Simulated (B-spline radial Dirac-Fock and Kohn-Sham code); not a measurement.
Method: relaxed Dirac-Fock hole states (ΔSCF) with Breit and QED corrections and a finite nucleus. Computed with an atomic code on a B-spline grid. Free atoms and ions in their tabulated ground configurations, energies from the vacuum level.

Question: Order these levels by binding energy, lowest first.
A. Hs⁷⁺ 6p1/2
B. Pu⁺ 5d3/2
C. Pm⁵⁺ 5p
D. Cs⁺ 4d5/2
E. Pu²⁺ 6s
F. Pt⁺ 4f5/2

Answer: E (70.21 eV), C (83.63 eV), D (87.72 eV), F (89.53 eV), B (127.1 eV), A (167.6 eV).
